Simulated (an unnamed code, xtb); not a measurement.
# Two isomers of C3H6Br

Structure a is `C[C](C)Br`, a doublet and structure b is `CC[CH]Br`, a doublet. Both are isolated molecules in the gas phase, relaxed with B3LYP-D3(BJ)/def2-SVP; each stands in its lowest conformer found.

a (Å):

```
atom    x (Å)    y (Å)    z (Å)
   C  -1.4524  -0.9193  -0.2514
   C  -0.1740  -1.6221   0.0472
   C   0.6846  -1.2735   1.2127
  Br   0.7106  -2.4209  -1.4373
   H  -2.0030  -0.7263   0.6845
   H  -2.0965  -1.5079  -0.9223
   H  -1.2828   0.0624  -0.7411
   H   1.2933  -0.3646   1.0239
   H   0.0557  -1.0675   2.0950
   H   1.3850  -2.0849   1.4629
```

b (Å):

```xyz
10

C    -0.7631   -0.8496   -0.7477
C     0.4750   -1.0920    0.1363
C     1.1315    0.1495    0.6301
Br    0.2833    1.1872    1.9508
H    -0.5044   -0.2593   -1.6408
H    -1.5350   -0.2979   -0.1892
H    -1.1969   -1.8057   -1.0810
H     0.1859   -1.7228    0.9956
H     1.2299   -1.6609   -0.4349
H     1.8907    0.6929    0.0632
```

Energies in hartree; the thermal terms are from B3LYP-D3(BJ)/def2-SVP harmonic frequencies (ideal gas, rigid rotor, one conformer each, 298.15 K, 1 atm) and include the zero-point energy:

|  | a | b |
| --- | --- | --- |
| E, CCSD(T)/def2-SVP | −2689.776124 | −2689.769193 |
| E, MP2/def2-SVP | −2689.713245 | −2689.705892 |
| E, MP2/def2-TZVPP | −2690.292999 | −2690.286337 |
| zero-point energy | 0.079381 | 0.080032 |
| H(298 K) − E | 0.086185 | 0.086626 |
| G(298 K) − E | 0.048731 | 0.049388 |

Q: Correct the CCSD(T) difference for the basis set by the MP2 change, then work out ΔE, ΔE₀, ΔH and ΔG for a → b in kJ/mol (1 Eh = 2625.50 kJ/mol) and the equilibrium ratio [b]/[a].

A: 1. Differences b − a: CCSD(T) +0.006931, MP2 in the small set +0.007353, MP2 in the large set +0.006662 Eh.
2. ΔE = +0.006931 + (+0.006662 − (+0.007353)) = +0.006240 Eh = +16.38 kJ/mol.
3. ΔE₀ = ΔE + ΔZPE = +0.006240 + (+0.000651) Eh = +18.09 kJ/mol.
4. ΔH = ΔE + (+0.000441) Eh = +17.54 kJ/mol.
5. ΔG = ΔE + (+0.000657) Eh = +18.11 kJ/mol, so ΔS = (ΔH − ΔG)/T = −1.9 J/(mol K).
6. kT = 0.9442 mEh, so K = [b]/[a] = exp(−ΔG/kT) = exp(−7.30) ≈ 6.7 × 10^−4.

Structure a is favoured at this temperature. An error of 4 kJ/mol in ΔG would change K by a factor of 5. Mirror images and further conformers aren't counted.

As drawn, both hold the same kinds of bond in the same numbers. Structure a has 2 methyl groups, b 1.

Other levels gave ΔE = +18.6 (GFN2-xTB); +15.6 (HF/STO-3G, GFN2-xTB geometries); +23.8 (r2SCAN-D4/def2-SVP, GFN2-xTB geometries); +19.9 (B3LYP-D3(BJ)/def2-SVP); +16.7 (HF/def2-SVP); +19.3 (MP2/def2-SVP); +18.2 (CCSD(T)/def2-SVP) kJ/mol. Open shells are spin-unrestricted. The correlated steps freeze 12 core orbitals; the filled d shell of Br is correlated, in a basis made for valence electrons. Programs: unnamed code, xtb 6.7.1.

Wall-clock times with 10 atoms in the input: unnamed code (12 runs), 0.18 s to 2.1 min each. They ran on 2 threads of Intel Xeon 6975P-C (Granite Rapids). The hosts were shared, and the unnamed code was a development build.
